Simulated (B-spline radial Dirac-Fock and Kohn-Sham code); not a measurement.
# Ionisation cross sections of U⁺ by electron impact

System: the U⁺ ion in the configuration [Rn] 5f3 7s2.

The run's input, task.json:

```json
{"items": [{
  "Z": 92,
  "q": 1,
  "cfg": [[1, 0, 2], [2, 0, 2], [2, 1, 6], [3, 0, 2], [3, 1, 6], [3, 2, 10], [4, 0, 2], [4, 1, 6], [4, 2, 10], [4, 3, 14], [5, 0, 2], [5, 1, 6], [5, 2, 10], [5, 3, 3], [6, 0, 2], [6, 1, 6], [7, 0, 2]],
  "A": 238,
  "rrms": 5.8571,
  "do": "impact",
  "T": [10.0, 15.0, 20.0, 30.0, 40.0, 50.0, 70.0, 100.0, 150.0, 200.0, 300.0, 500.0, 1000.0, 2000.0, 3000.0, 5000.0, 10000.0, 15000.0, 20000.0, 30000.0, 50000.0, 100000.0, 200000.0, 300000.0, 1000000.0],
  "ie": 11.6
}]}
```

Run with: `python xray2_run.py task.json out`

Method: the relativistic binary-encounter-Bethe (RBEB) model with Dirac-Fock orbital kinetic energies; direct ionisation only. Computed with a B-spline atomic structure program. For shells bound by less than 100 eV the term U + B of the denominator is divided by n when n is 3 or more, and by 2 for n = 1, 2 in singly charged ions. Excitation-autoionisation and multiple ionisation are left out; it is a semi-empirical estimate, least reliable for totals near the maximum.

Orbital inputs (open shells are filled statistically over j, and the NIST value is set on the highest orbital of the configuration average):

| subshell | N | B (eV) | source of B | U (eV) |
| --- | --- | --- | --- | --- |
| 1s | 2 | 116447.4 | Dirac-Fock −ε | 174222.4 |
| 2s | 2 | 21943.5 | Dirac-Fock −ε | 43400.2 |
| 2p1/2 | 2 | 21133.6 | Dirac-Fock −ε | 43219.0 |
| 2p3/2 | 4 | 17302.2 | Dirac-Fock −ε | 27502.8 |
| 3s | 2 | 5629.4 | Dirac-Fock −ε | 13887.7 |
| 3p1/2 | 2 | 5261.9 | Dirac-Fock −ε | 13690.2 |
| 3p3/2 | 4 | 4370.0 | Dirac-Fock −ε | 9738.7 |
| 3d3/2 | 4 | 3790.3 | Dirac-Fock −ε | 9515.9 |
| 3d5/2 | 6 | 3610.7 | Dirac-Fock −ε | 8779.2 |
| 4s | 2 | 1485.6 | Dirac-Fock −ε | 4731.8 |
| 4p1/2 | 2 | 1318.8 | Dirac-Fock −ε | 4562.0 |
| 4p3/2 | 4 | 1083.3 | Dirac-Fock −ε | 3395.6 |
| 4d3/2 | 4 | 816.4 | Dirac-Fock −ε | 3133.4 |
| 4d5/2 | 6 | 772.8 | Dirac-Fock −ε | 2910.6 |
| 4f5/2 | 6 | 421.1 | Dirac-Fock −ε | 2519.0 |
| 4f7/2 | 8 | 409.9 | Dirac-Fock −ε | 2443.7 |
| 5s | 2 | 350.1 | Dirac-Fock −ε | 1411.7 |
| 5p1/2 | 2 | 282.9 | Dirac-Fock −ε | 1289.6 |
| 5p3/2 | 4 | 227.6 | Dirac-Fock −ε | 968.4 |
| 5d3/2 | 4 | 125.8 | Dirac-Fock −ε | 759.7 |
| 5d5/2 | 6 | 117.4 | Dirac-Fock −ε | 701.4 |
| 5f5/2 | 1.29 | 16.86 | Dirac-Fock −ε | 313.6 |
| 5f7/2 | 1.71 | 16.11 | Dirac-Fock −ε | 298.7 |
| 6s | 2 | 65.63 | Dirac-Fock −ε | 329.4 |
| 6p1/2 | 2 | 43.78 | Dirac-Fock −ε | 267.2 |
| 6p3/2 | 4 | 33.92 | Dirac-Fock −ε | 186.1 |
| 7s | 2 | 11.60 | NIST ionisation energy | 46.02 |

Inner-shell cross sections in barn (the model is not trusted for the total of d- and f-block atoms):

| T (eV) | K | L1 | L2 | L3 | M4 | M5 |
| --- | --- | --- | --- | --- | --- | --- |
| 5000 | – | – | – | – | 679 | 1360 |
| 10000 | – | – | – | – | 2280 | 3940 |
| 15000 | – | – | – | – | 2730 | 4600 |
| 20000 | – | – | – | 19.0 | 2830 | 4710 |
| 30000 | – | 12.6 | 15.2 | 80.0 | 2730 | 4490 |
| 50000 | – | 33.1 | 36.6 | 136 | 2370 | 3860 |
| 100000 | – | 47.7 | 51.2 | 163 | 1800 | 2900 |
| 200000 | 0.903 | 50.9 | 54.0 | 158 | 1370 | 2190 |
| 300000 | 1.73 | 51.0 | 53.9 | 153 | 1210 | 1930 |
| 1e+06 | 4.24 | 56.0 | 58.8 | 159 | 1050 | 1670 |
